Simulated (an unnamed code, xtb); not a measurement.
One start, two levels: [Al(OH)4]− (intended: SMILES [OH][Al-]([OH])([OH])[OH]), torsions set: O2-Al1-O4-H5 = 120 deg, O2-Al1-O6-H7 = 120 deg.

```xyz
9

Al     0.0139     0.1026    -0.0159
O      0.1340     0.8117    -1.6127
H     -0.1572     0.3309    -2.3750
O      0.3701     1.3845     1.1159
H     -0.3000     1.6145     1.7438
O     -1.5933    -0.5695     0.1543
H     -1.6750    -1.4994     0.3224
O      1.1495    -1.1992     0.2617
H      2.0583    -0.9762     0.4058
```
Charge -1, spin multiplicity 1.

With GFN2-xTB (xtb) the first stationary point (minimum) lies 8.01 kJ/mol below the start; the intended bonds are there; point group D2.

**Question.** What does PBE0/def2-TZVPD, restricted in the unnamed code give from the same start?

**Answer.** The same connectivity: the first stationary point (minimum) lies 7.64 kJ/mol below the start; the intended bonds are there; point group C1.
Distances (Å): Al1–O2 1.765, Al1–O4 1.767, Al1–O6 1.774, Al1–O8 1.782, O2–H3 0.957, O4–H5 0.957, O6–H7 0.957, O8–H9 0.957; angles (°): O2–Al1–O4 105.6, O2–Al1–O6 113.5, O2–Al1–O8 111.0, O4–Al1–O6 110.9, O4–Al1–O8 112.6, O6–Al1–O8 103.5, Al1–O2–H3 113.0, Al1–O4–H5 112.1, Al1–O6–H7 110.7, Al1–O8–H9 114.0. PBE0: Another start of this set ends 4.92 kJ/mol lower at this level (same bonds; that end against this one: another conformation, H–O–Al–O torsions 22/96° against 6/22/40/43/73/78°; S4). Bonds are judged by distance (1.2 times the sum of covalent radii, 1.32 for bridging hydrogen, 1.5 where pieces are held stiffly; atoms across a flat four-ring of two O, N, S or halogen bridges, and doubly bridged s-block atoms, are not joined).
